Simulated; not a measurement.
Total energies of CH3F2GaSe, SMILES `C[Se][Ga]([F])[F]`.

Cartesian coordinates in Å:
```
C -0.351 0.252 1.388
Se 1.283 0.601 0.353
Ga 0.541 -0.241 -1.633
F -1.052 -0.941 -1.780
F 1.464 -0.267 -3.107
H -0.631 -0.795 1.320
H -0.095 0.501 2.417
H -1.159 0.890 1.042
```

Charge 0, multiplicity 1. Correlated methods include outer-core shells of Ga, Se, which these sets cover unevenly. Scalar relativity is left out up to krypton. The geometry is a stationary point of PBE0-D4/def2-TZVP. It is one conformer, not always the lowest. Basis def2-TZVPP.

RPA on PBE orbitals: Hartree–Fock energy of these orbitals -4561.73321 Eh, correlation -1.76761 Eh (frozen core).

```
             functional  energy without D4 (Eh)  D4 term (kJ/mol)
            LDA (SPW92)             -4558.14912                 –
                    PBE             -4565.34415             -18.0
                 r2SCAN             -4566.11547              -4.1
                 B97M-V             -4565.35884                 –
                   PBE0             -4565.46350             -15.3
                  B3LYP             -4566.32687             -29.4
                r2SCANh             -4566.08809              -4.5
                r2SCAN0             -4566.04932              -5.0
HSE06 (plane-wave form)             -4565.45595             -14.5
                  BHLYP             -4566.10314             -25.9
              CAM-B3LYP             -4566.41545             -15.9
                ωB97X-V             -4565.76262                 –
                 B2PLYP             -4565.35957                 –
               PBE-QIDH             -4564.78570                 –
```

Question: Give the same for revPBE, BLYP, LC-ωPBE, ωB97M-V. (Best estimate.)

Answer: The calculation gave: 
```json
{"functional": "revPBE", "energy without D4 (Eh)": "-4565.81703", "D4 term (kJ/mol)": "-47.0"}
{"functional": "BLYP", "energy without D4 (Eh)": "-4566.31121", "D4 term (kJ/mol)": "-38.6"}
{"functional": "LC-ωPBE", "energy without D4 (Eh)": "-4565.52755", "D4 term (kJ/mol)": "–"}
{"functional": "ωB97M-V", "energy without D4 (Eh)": "-4565.93172", "D4 term (kJ/mol)": "–"}
```

B3LYP takes the VWN-RPA correlation (the form of Gaussian; ORCA's B3LYP/G). HSE06 is the plane-wave form, built on full-range PBE exchange. The double hybrids freeze the cores in their second-order part.

LC-ωPBE has ω = 0.4 bohr⁻¹.

Wall times of runs on this molecule (8 atoms): LC-wPBE/def2-TZVPP single point, 3.4 s; PBE0-D4/def2-TZVPP single point, 4.6 s; wB97X-V/def2-TZVPP single point, 11 s; wB97M-V/def2-TZVPP single point, 16 s; PBE0-D4/def2-TZVP relaxation, 43 s; PBE0-D4/def2-TZVP vibrational analysis, 3 min. They ran on 4 threads of Arm Neoverse V1. The hosts were shared, and the program was a development build.
